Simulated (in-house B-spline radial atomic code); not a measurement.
Ionisation energies with and without relativity, with size and susceptibility from the Dirac run. Dirac energy differences include first-order Breit, QED and recoil terms. NIST's values go from ground level to ground level; the uncertainty of those that are theory runs from under 0.1 % in few-electron ions to several per cent in heavy many-electron ones. Computed with a B-spline radial code for spherical atoms: non-relativistic Hartree-Fock and Dirac-Hartree-Fock, averages of the configuration (point nuclei without relativity, finite nuclei with it).

For ions that NIST doesn't list, the configuration is carried over from the isoelectronic series.

```tsv
ion	configuration	configuration after	ionisation non-relativistic (eV)	ionisation Dirac Breit and QED (eV)	tabulated value (eV)	tabulated kind	radius at density 0.001 (bohr)	diamagnetic susceptibility (10⁻⁶ cm³/mol)
C2+	[He] 2s2	[He] 2s1	45.78	45.80	47.88778	measured	2.805	-3.6569
Fe2+	[Ar] 3d6	[Ar] 3d5	31.95	31.72	30.651	measured	2.969	-12.614
Ge2+	[Ar] 3d10 4s2	[Ar] 3d10 4s1	?	?	?	measured	?	?
In2+	[Kr] 4d10 5s1	[Kr] 4d10	25.55	26.59	28.04415	measured	3.601	-25.648
I2+	[Kr] 4d10 5s2 5p3	[Kr] 4d10 5s2 5p2	28.38	28.53	29.57	measured	3.938	-33.456
Cs2+	[Kr] 4d10 5s2 5p5	[Kr] 4d10 5s2 5p4	?	?	?	semi-empirical	?	?
Lu2+	[Xe] 4f14 6s1	[Xe] 4f14	18.71	19.94	20.9594	measured	4.128	-34.173
U2+	[Rn] 5f4	[Rn] 5f3	21.99	16.23	19.8	measured	3.834	-46.076
Fm2+	[Rn] 5f12	[Rn] 5f11	?	?	?	semi-empirical	?	?
Cn2+	[Rn] 5f14 6d9 7s1	[Rn] 5f14 6d7 7s2	-	-	-	-	3.771	-48.589
```

Q: Fill in the row of Ge2+.

A: ionisation non-relativistic (eV): 31.73; ionisation Dirac Breit and QED (eV): 32.19; tabulated value (eV): 34.0576; radius at density 0.001 (bohr): 3.468; diamagnetic susceptibility (10⁻⁶ cm³/mol): -15.697.

Q: Fill in the row of Cs2+.

A: ionisation non-relativistic (eV): 32.99; ionisation Dirac Breit and QED (eV): 33.19; tabulated value (eV): 33.195; radius at density 0.001 (bohr): 3.821; diamagnetic susceptibility (10⁻⁶ cm³/mol): -34.798.

Q: Fill in the row of Fm2+.

A: ionisation non-relativistic (eV): 32.21; ionisation Dirac Breit and QED (eV): 23.38; tabulated value (eV): 23.2; radius at density 0.001 (bohr): 3.479; diamagnetic susceptibility (10⁻⁶ cm³/mol): -41.255.

Run times: 39 timed runs behind this needed 0.02 to 2.4 s of wall time each (median 0.37 s), on one thread (processor not recorded).
